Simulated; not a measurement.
PBE against PBE0 for H3Si3 (charge -1), multiplicity 1. Each level is taken at its own relaxed geometries (where no basis is named, def2-TZVPD; DFT functionals carry a dispersion term only where D3 is named).

The structure compared is the lowest at PBE0 among those that both levels reach and that pass the checks made (modes over 15 cm⁻¹, clear bonding, no singlet with degenerate open orbitals and, where defined, T1 under 0.022 for singlets or 0.03 for open shells and <S²> within 0.1 of the pure value). Its geometry at PBE0:

```xyz
6

Si    -0.8776    -0.0886    -0.0238
Si     0.3849     1.9635    -0.2653
Si     1.3363     0.0175     0.0530
H     -1.6547    -0.6958    -1.1654
H     -1.7520    -0.3606     1.1750
H      2.5633    -0.8361     0.2262
```
Charge -1, spin multiplicity 1.

```
quantity                                                                               PBE   PBE0  PBE − PBE0
-----------------------------------------------------------------------------------  -----  -----  ----------
formed Si–H (bonds: 4 H–Si, 2 Si–Si) (Cs) above [Si-]1=[SiH][SiH2]1 (Cs) (kcal/mol)   12.0   14.9        -2.9
[Si-]#[Si][SiH3] (C3v) above [Si-]1=[SiH][SiH2]1 (Cs) (kcal/mol)                       7.7    9.9        -2.2
mean Si–H bond (Å)                                                                   1.519  1.507      +0.012
shortest Si–Si bond (Å)                                                              2.211  2.189      +0.022
longest Si–Si bond (Å)                                                               2.445  2.421      +0.024
highest mode (cm⁻¹)                                                                   2009   2086         -77
harmonic zero-point energy (kcal/mol)                                                14.90  15.58       -0.68
```

Energy differences are electronic, without zero-point terms. The ab initio and DFT runs are restricted. Only some starts were tried; other isomers or loose complexes may lie lower. Modes are matched by rank, not by symmetry. 

PBE0 is itself an approximate functional, so these are differences between two approximations. Differences are taken before rounding.
Bonds are judged by distance (1.2 times the sum of covalent radii, 1.32 for bridging hydrogen, 1.5 where pieces are held stiffly; atoms across a flat four-ring of two O, N, S or halogen bridges, and doubly bridged s-block atoms, are not joined).
